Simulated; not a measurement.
Values are calculated unless marked as measured or tabulated.
All-electron atom: the uranium ion U9+ in [Hg] 6p3. Code: a radial shooting solver on a logarithmic mesh with Libxc functionals. Model: Dirac Kohn-Sham, relativistic LDA (MacDonald-Vosko exchange, VWN5 correlation), spin-unpolarised, spherical densities, finite nucleus; open shells fill j = l - 1/2 first; Fermi nuclear charge, rms radius 5.8571 fm.

Normalised radial functions P(r) = r R(r) (large component), r in bohr:

| r | 5p1/2 | 5d5/2 |
|---|---|---|
| 0.000547 | 0.0147 | 0.0000 |
| 0.0006317 | 0.0168 | 0.0000 |
| 0.0007295 | 0.0191 | 0.0000 |
| 0.0008425 | 0.0218 | 0.0000 |
| 0.000973 | 0.0248 | 0.0000 |
| 0.001124 | 0.0283 | 0.0000 |
| 0.001298 | 0.0324 | 0.0000 |
| 0.001499 | 0.0372 | 0.0000 |
| 0.001731 | 0.0428 | 0.0001 |
| 0.001999 | 0.0492 | 0.0001 |
| 0.002309 | 0.0569 | 0.0002 |
| 0.002688 | 0.0663 | 0.0003 |
| 0.003104 | 0.0769 | 0.0004 |
| 0.003585 | 0.0893 | 0.0006 |
| 0.00414 | 0.1037 | 0.0008 |
| 0.004781 | 0.1207 | 0.0013 |
| 0.005521 | 0.1403 | 0.0019 |
| 0.006377 | 0.1629 | 0.0028 |
| 0.007364 | 0.1886 | 0.0042 |
| 0.008505 | 0.2176 | 0.0061 |
| 0.009822 | 0.2495 | 0.0090 |
| 0.01134 | 0.2839 | 0.0131 |
| 0.0131 | 0.3195 | 0.0189 |
| 0.01513 | 0.3546 | 0.0271 |
| 0.01747 | 0.3864 | 0.0385 |
| 0.02018 | 0.4112 | 0.0541 |
| 0.0233 | 0.4241 | 0.0752 |
| 0.02691 | 0.4191 | 0.1029 |
| 0.03108 | 0.3898 | 0.1385 |
| 0.0359 | 0.3302 | 0.1829 |
| 0.04146 | 0.2356 | 0.2361 |
| 0.04788 | 0.1055 | 0.2966 |
| 0.05574 | -0.0643 | 0.3646 |
| 0.06437 | -0.2415 | 0.4258 |
| 0.07434 | -0.4103 | 0.4736 |
| 0.08585 | -0.5384 | 0.4948 |
| 0.09915 | -0.5897 | 0.4743 |
| 0.1145 | -0.5327 | 0.3984 |
| 0.1322 | -0.3526 | 0.2594 |
| 0.1527 | -0.0633 | 0.0606 |
| 0.1764 | 0.2852 | -0.1781 |
| 0.2037 | 0.6102 | -0.4193 |
| 0.2352 | 0.8143 | -0.6121 |
| 0.2717 | 0.8150 | -0.7022 |
| 0.3138 | 0.5774 | -0.6486 |
| 0.3624 | 0.1344 | -0.4376 |
| 0.4185 | -0.4162 | -0.0927 |
| 0.4833 | -0.9399 | 0.3271 |
| 0.5582 | -1.3100 | 0.7395 |
| 0.6446 | -1.4508 | 1.0616 |
| 0.7444 | -1.3612 | 1.2334 |
| 0.8597 | -1.1064 | 1.2358 |
| 0.9929 | -0.7847 | 1.0932 |
| 1.156 | -0.4701 | 0.8467 |
| 1.335 | -0.2491 | 0.5894 |
| 1.542 | -0.1127 | 0.3626 |
| 1.78 | -0.0427 | 0.1947 |
| 2.056 | -0.0132 | 0.0897 |
| 2.375 | -0.0033 | 0.0347 |
| 2.743 | -0.0006 | 0.0110 |
| 3.167 | -0.0001 | 0.0028 |
| 3.658 | 0.0000 | 0.0005 |
| 4.224 | 0.0000 | 0.0001 |
| 4.879 | 0.0000 | 0.0000 |

5p1/2: eigenvalue -370.45 eV, 3 radial nodes at r = 0.0528, 0.157, 0.376 bohr, <r> = 0.692 bohr, 90 % of the charge inside 0.984 bohr. 5d5/2: eigenvalue -216.60 eV, 2 radial nodes at r = 0.159, 0.433 bohr, <r> = 0.874 bohr, 90 % of the charge inside 1.26 bohr.

Run time: the calculation behind this took 0.19 s on one thread (processor not recorded).
